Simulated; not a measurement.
Reactions of `C=C1CC1[SiH3]`.

Gas-phase electronic energies from the program, PBE0-D4/def2-TZVP geometries. CBS: MP2 limit from def2 TZ/QZ plus the TZ coupled-cluster correction, frozen cores. This one scheme is used for every species. Functionals use def2-TZVPP. For Ge outer-core shells are correlated without core-valence functions, which leaves a few kJ/mol of doubt a bond. Scalar relativity is left out up to krypton. Each species was taken in one conformer, which may not be the lowest.

```
                                                              reaction  ωB97M-V (kJ/mol)  CCSD(T)/CBS(def2) (kJ/mol)
                   `C=C1CC1[SiH3]` + `CBN` → `CB(N)[SiH3]` + `C=C1CC1`                25                          24
                                `C=C1CC1[SiH3]` → `C=C1CC1` + `[SiH2]`               237                         243
`C=C1CC1[SiH3]` + `[OH][GeH2][OH]` → `[OH][GeH2][O][SiH3]` + `C=C1CC1`               -98                         -98
                               `C=C1CC1[SiH3]` + H₂ → `C=C1CC1` + SiH₄               -17                         -13
                                     `C=C1CC1[SiH3]` → `CCC1=C[SiH2]1`               -18                         -21
             `C=C1CC1[SiH3]` + `CNC(C)O` → `CC(O)N[SiH3]` + `C=C1CC1C`               -79                         -80
                                       `C=C1CC1[SiH3]` → `C#C[SiH2]CC`               -59                         -72
     `C=C1CC1[SiH3]` + `CO[SiH](C)C` → `C[SiH](C)O[SiH3]` + `C=C1CC1C`              -159                        -163
```

Largest T1 diagnostic: 0.014, for `[SiH2]`.

Wall-clock times of runs on species here (2 to 15 atoms): PBE0-D4/def2-TZVPP single point (16 runs), 0.05 to 7 s each on 2 to 4 threads, plus one NVIDIA H100 GPU for one of the runs; CCSD(T)/def2-TZVPP single point (16 runs), 0.1 s to 12 min each on 2 to 4 threads, plus one NVIDIA H100 GPU for one of the runs. They ran on various AMD EPYC, Arm Neoverse and Intel Xeon processors (where recorded). Some hosts and some GPUs were shared, and the program was a development build.
